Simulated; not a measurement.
Kinetic energies: the exact non-interacting value of the Kohn-Sham orbitals and orbital-free approximations, in hartree. Species: Cs [Xe] 6s1; As3+ [Ar] 3d10 4s2. All-electron calculation, non-relativistic Kohn-Sham, LDA (Slater exchange, Perdew-Wang correlation), spin-polarised, spherical densities, point nucleus. Program: a radial shooting solver on a logarithmic mesh with Libxc functionals. Every spin shell is full or empty, so the densities are truly spherical. Functionals are evaluated on that one density, not self-consistently.

| functional | Cs | As3+ |
|---|---|---|
| exact | 7546.74 | 2228.47 |
| Thomas-Fermi | 7156.4 | 2092.4 |
| TF + vW/9 | 7493.9 | 2210.7 |
| TF + vW/5 | 7763.8 | 2305.3 |
| LC94 | 7549.7 | 2227.6 |
| revAPBEK | 7566.0 | 2234.5 |
| Perdew 92 | 7494.5 | 2210.9 |
| Thakkar | 7499.0 | 2216.8 |
| Pearson | 7477.6 | 2202.1 |
| LKT | 8938.6 | 2730.3 |
| PG1 | 8637.7 | 2625.4 |
| DePristo-Kress | 7536.5 | 2225.4 |

Of two timed runs behind this, the shorter needed 0.25 s of wall time and the longer 0.36 s, on one thread (processor not recorded).
